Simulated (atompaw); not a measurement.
# Pseudopotential generation for Ce: PAW (atompaw), PBE, scalar-relativistic.

- Element: Ce (Z = 58)
- Generator: atompaw 4.2.0.5
- Type: PAW
- Functional: PBE
- Relativity: scalar-relativistic
- Frozen core: [Xe] 4f1
- Valence charge: 3
- Reference configuration: 5d1 6s1.75 6p0 (charge +0.25)
- Partial waves: 6s (bound): rc 3.00 bohr; 6s channel at 1.7 Ry: rc 3.00 bohr; 6p (bound, empty): rc 3.00 bohr; 6p channel at 0.65 Ry: rc 3.00 bohr; 5d (bound): rc 3.00 bohr; 5d channel at 2.4 Ry: rc 3.00 bohr
- Local potential: troulliermartins scheme with l = 3 at 0 Ry, radius 2.75 bohr
- Core correction: smooth core density matched at 2.05 bohr
- Augmentation charge: besselshape compensation charge, radius 2.40 bohr; PAW radius 3.00 bohr; waves and projectors: custom rrkj vanderbiltortho

(1) Is a potential produced?

Results:

(1) No. atompaw 4.2.0.5 stopped with "atompaw: The overlap operator has at least one negative eigenvalue!": the overlap operator built from these waves and projectors is not positive definite.

Timing: the atompaw run behind this lasted 10 s of wall time on one thread (processor not recorded).
